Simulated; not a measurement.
Consider the cleavage of the Si–B bond: `B[SiH](N)Cl` + `C=N` → `C=N[SiH](N)Cl` + BH₃.

Isolated molecules relaxed with PBE0-D4/def2-TZVP; ΔE leaves out vibrations. CCSD(T)/CBS is the MP2 limit (def2-TZVPP, def2-QZVPP) plus CCSD(T) − MP2 in def2-TZVPP, frozen cores. This one scheme is used for every species. Functionals use def2-TZVPP. B3LYP here is the variant with VWN-RPA as its local correlation; programs differ in this. Each species was taken in one conformer, which may not be the lowest. Close contacts that the SMILES don't draw, and that count in the energies: Cl···B 2.18 Å in `B[SiH](N)Cl`.

Task: Is it downhill or uphill in electronic energy at CCSD(T)/CBS, and by how much? (Estimate.)

Result: Computed: Downhill: ΔE = -74.9 kJ/mol.

Task: What do these levels give: PBE-D4, B3LYP, r2SCANh, r2SCAN0, CCSD(T)/def2-SVP, HF/CBS(def2)? (Estimate.)

Result: Computed: PBE-D4 -37.3, B3LYP -70.0, r2SCANh -62.3, r2SCAN0 -67.1, CCSD(T)/def2-SVP -60.1, HF/CBS(def2) -126.8 kJ/mol.

Largest T1 diagnostic among the species: 0.012.

At CCSD(T), def2-SVP lies +14.8 kJ/mol from the extrapolated value and def2-TZVPP +2.2 kJ/mol. From PBE to PBE0 (25 % exact exchange), in def2-TZVPP and without D4, ΔE moves by −16.3 kJ/mol.

Wall-clock times of runs on species here (4 to 10 atoms): CCSD(T)/def2-SVP single point (4 runs), 0.3 to 3.9 s each; PBE0-D4/def2-TZVP vibrational analysis (4 runs), 3.5 s to 2.2 min each. They ran on 2 to 4 threads of AMD EPYC 9B14 or Arm Neoverse V2 (where recorded). Some hosts were shared, so the times are rough. The program was a development build.
